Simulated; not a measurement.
Values are calculated unless marked as measured or tabulated.
All-electron atom: Ra in [Rn] 7s2 (the NIST ground configuration).

Code: a radial shooting solver on a logarithmic mesh with Libxc functionals. Model: Dirac Kohn-Sham, HCTH/407, spin-unpolarised, spherical densities, point nucleus.

Energy parts (eV):
| part | energy |
|---|---|
| total | -682015.75 |
| kinetic | 817978.10 |
| electron-nucleus | -1745176.82 |
| Hartree | 257576.57 |
| exchange-correlation | -12393.60 |

Orbitals (lengths in bohr, moments of r in powers of bohr):
orbital,occ.,eigenvalue (eV),<r>
1s1/2,2,-103999.8,0.01455
2s1/2,2,-19106.89,0.06042
2p1/2,2,-18398.29,0.04920
2p3/2,4,-15322.21,0.05889
3s1/2,2,-4742.080,0.1571
3p1/2,2,-4420.705,0.1480
3p3/2,4,-3720.033,0.1655
3d3/2,4,-3203.654,0.1430
3d5/2,6,-3058.172,0.1483
4s1/2,2,-1164.760,0.3434
4p1/2,2,-1022.034,0.3427
4p3/2,4,-843.3088,0.3783
4d3/2,4,-613.7137,0.3773
4d5/2,6,-580.4614,0.3883
4f5/2,6,-279.3441,0.3840
4f7/2,8,-271.0530,0.3896
5s1/2,2,-242.9733,0.7311
5p1/2,2,-189.8141,0.7665
5p3/2,4,-150.4394,0.8476
5d3/2,4,-73.3394,0.9753
5d5/2,6,-67.7247,1.006
6s1/2,2,-35.2442,1.671
6p1/2,2,-21.1351,1.904
6p3/2,4,-15.4053,2.160
7s1/2,2,-3.2741,4.824

The highest occupied level is 7s1/2 at -3.274 eV. Summed over all electrons, <r^2> = 111.4 bohr^2, which gives a Langevin (diamagnetic) susceptibility term of -88.2 x 10^-6 cm^3/mol. The density falls to 0.001 e/bohr^3 at r = 5.47 bohr.

Run time: the run behind this took 0.18 s of wall time on one thread (processor not recorded).
